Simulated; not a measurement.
A set of 12 reactions (isomerisation), with CCSD(T)/CBS values in kJ/mol:

| reaction | ΔE |
| --- | --- |
| `C[Si](F)(F)[SiH3]` → `F[SiH2]C[SiH2]F` | 8.2 |
| `C[SiH](Cl)I` → `[SiH3]C(Cl)I` | 316.8 |
| `B1CC[SiH2]1` → `B1C[SiH2]C1` | -109.6 |
| `N#CC1CC1` → `CC=C=C=N` | 130.2 |
| `C[CH2][SbH]`• → `[CH2][SbH][CH3]`• | 127.6 |
| `C=C1CC1` → `C=CC=C` | -83.1 |
| `CNCS[SiH3]` → `CC(S)N[SiH3]` | -28.6 |
| `O[SiH](Cl)O[SiH2]Cl` → `O[SiH](O)[SiH](Cl)Cl` | 148.5 |
| `C[C@H]1[O][Ge@@H]1[F]` → `[CH3][GeH]([F])[CH]=O` | -54.9 |
| `C[SiH2]SCF` → `C[SiH](F)CS` | -168.4 |
| `F/C=C\C=C/F` → `CC#CC(F)F` | 37.2 |
| `F/C=C\C=C/F` → `C=C(F)C(=C)F` | -5.9 |

Calculated with an electronic-structure code (gas phase, PBE0-D4/def2-TZVP geometries, no zero-point term in ΔE). CCSD(T)/CBS adds triple-zeta CCSD(T) − MP2 to the extrapolated MP2 energy (def2 sets, frozen cores). This one scheme is used for every species. Double bonds are as drawn, so ΔE can hold a change between cis and trans. DFT in def2-TZVPP. B3LYP here is the variant with VWN-RPA as its local correlation; programs differ in this. Open shells (•) are unrestricted, without spin–orbit coupling. Elements past krypton have def2 core potentials. For Ge, I, Sb outer-core shells are correlated without core-valence functions, which leaves a few kJ/mol of doubt a bond. Scalar relativity is left out up to krypton. One conformer a species, not always the lowest.

(1) Give the mean, mean absolute and largest difference (level minus CCSD(T)/CBS, kJ/mol) for: PBE-D4, r2SCAN-D4, PBE0-D4, B3LYP-D4, ωB97M-V, B2PLYP, PBE, r2SCAN, SCS-MP2/def2-TZVPP, CCSD(T)/def2-TZVPP, HF/def2-QZVPP, MP2/def2-QZVPP, MP2/CBS(def2), CCSD/CBS(def2). (Estimate.)

The largest T1 diagnostic in the set is 0.015, for `[CH2][SbH][CH3]`• (customary mark 0.045).

CCSD(T)/CBS is a level of theory with its own doubt, and the functionals carry their triple-zeta basis error, so these figures describe this set and don't rank the functionals.

## Answers

(1) Computed: 
```json
{"level": "PBE-D4", "mean": "2.2", "mean absolute": "14.5", "largest": "-37.8"}
{"level": "r2SCAN-D4", "mean": "1.5", "mean absolute": "9.6", "largest": "-28.9"}
{"level": "PBE0-D4", "mean": "4.5", "mean absolute": "9.7", "largest": "20.8"}
{"level": "B3LYP-D4", "mean": "-1.5", "mean absolute": "8.0", "largest": "-33.7"}
{"level": "ωB97M-V", "mean": "2.1", "mean absolute": "4.7", "largest": "12.8"}
{"level": "B2PLYP", "mean": "-0.6", "mean absolute": "3.7", "largest": "-14.0"}
{"level": "PBE", "mean": "2.2", "mean absolute": "14.7", "largest": "-39.0"}
{"level": "r2SCAN", "mean": "1.5", "mean absolute": "9.6", "largest": "-29.1"}
{"level": "SCS-MP2/def2-TZVPP", "mean": "1.0", "mean absolute": "7.2", "largest": "21.7"}
{"level": "CCSD(T)/def2-TZVPP", "mean": "0.1", "mean absolute": "2.8", "largest": "-8.5"}
{"level": "HF/def2-QZVPP", "mean": "-0.1", "mean absolute": "13.4", "largest": "-44.6"}
{"level": "MP2/def2-QZVPP", "mean": "1.9", "mean absolute": "8.6", "largest": "19.7"}
{"level": "MP2/CBS(def2)", "mean": "1.9", "mean absolute": "8.5", "largest": "17.5"}
{"level": "CCSD/CBS(def2)", "mean": "0.7", "mean absolute": "3.1", "largest": "8.8"}
```

Wall times of runs on species here (8 to 14 atoms): PBE-D4/def2-TZVPP single point (23 runs), 1.4 to 4.6 s each on 2 to 4 threads, plus one NVIDIA H100 GPU for 2 of the runs; r2SCAN-D4/def2-TZVPP single point (23 runs), 2.2 to 9.1 s each on 2 to 4 threads, plus one NVIDIA H100 GPU for 2 of the runs; B97M-V/def2-TZVPP single point (14 runs), 4 to 19 s each on 2 to 4 threads; MP2/def2-QZVPP single point (22 runs), 3.1 to 54 s each on 2 to 4 threads, plus one NVIDIA H100 GPU for 2 of the runs; CCSD(T)/def2-QZVPP single point, 29 s on one NVIDIA H100 GPU, with 2 threads; CCSD(T)/def2-TZVPP single point (23 runs), 4.1 s to 9.8 min each on 2 to 4 threads, plus one NVIDIA H100 GPU for 2 of the runs. They ran on various AMD EPYC, Arm Neoverse and Intel Xeon processors (where recorded). Some hosts and some GPUs were shared, so the times are rough. The program was a development build.
